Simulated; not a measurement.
Reactions of `[CH3][GeH]([Cl])[Cl]`.

Calculated with an electronic-structure code (gas phase, PBE0-D4/def2-TZVP geometries, no zero-point term in ΔE). CCSD(T)/CBS adds triple-zeta CCSD(T) − MP2 to the extrapolated MP2 energy (def2 sets, frozen cores). This one scheme is used for every species, atoms too. DFT in def2-TZVPP. Open shells (•) are unrestricted, without spin–orbit coupling. Spin–orbit coupling would lower the free atoms: a little for Cl. For Ge outer-core shells are correlated without core-valence functions, so the limit isn't a true one: a few kJ/mol of doubt a bond, and 10 to 20 or more in all where bonds break to atoms. Scalar relativity is left out up to krypton. Each species was taken in one conformer, which may not be the lowest.

```tsv
reaction	B2PLYP (eV)	CCSD(T)/CBS(def2) (eV)
`[CH3][GeH]([Cl])[Cl]` + `C=C(F)[SiH3]` → `C/C=C(\F)[SiH3]` + `[Cl][GeH2][Cl]`	0.36	0.39
`[CH3][GeH]([Cl])[Cl]` → `CCl` + `[Cl][GeH]`	2.56	2.68
`[CH3][GeH]([Cl])[Cl]` + CH₃NH₂ → `C[NH][GeH]([Cl])[Cl]` + CH₄	-0.27	-0.27
`[CH3][GeH]([Cl])[Cl]` + `B1C=CC1` → `[CH3][GeH2][Cl]` + `ClC1=CCB1`	1.39	1.41
`[CH3][GeH]([Cl])[Cl]` + `N=C=O` → `O=C=[N][GeH]([Cl])[Cl]` + CH₄	-0.52	-0.48
`[CH3][GeH]([Cl])[Cl]` → Cl• + `[CH3][GeH][Cl]`•	4.24	4.46
`[CH3][GeH]([Cl])[Cl]` + H₂S → `[CH3][GeH]([SH])[Cl]` + HCl	0.30	0.27
`[CH3][GeH]([Cl])[Cl]` + H–F → `[CH3][GeH]([F])[Cl]` + HCl	0.05	0.14
`[CH3][GeH]([Cl])[Cl]` + CH₃SH → `C[S][GeH]([CH3])[Cl]` + HCl	0.38	0.31
`[CH3][GeH]([Cl])[Cl]` + `C[S][GeH3]` → `[Cl][GeH]([Cl])[GeH3]` + `CSC`	0.59	0.61
```

Largest T1 diagnostic: 0.018, for `N=C=O`.

Wall-clock times of runs on species here (2 to 12 atoms): PBE0-D4/def2-TZVPP single point (25 runs), 0.15 to 8 s each on 2 to 4 threads, plus one NVIDIA H100 GPU for one of the runs; PBE0-D4/def2-TZVP vibrational analysis (25 runs), 1.2 s to 6 min each on 2 to 4 threads, plus one NVIDIA H100 GPU for 2 of the runs. They ran on various AMD EPYC, Arm Neoverse and Intel Xeon processors (where recorded). Some hosts and some GPUs were shared with other jobs. The program was a development build.
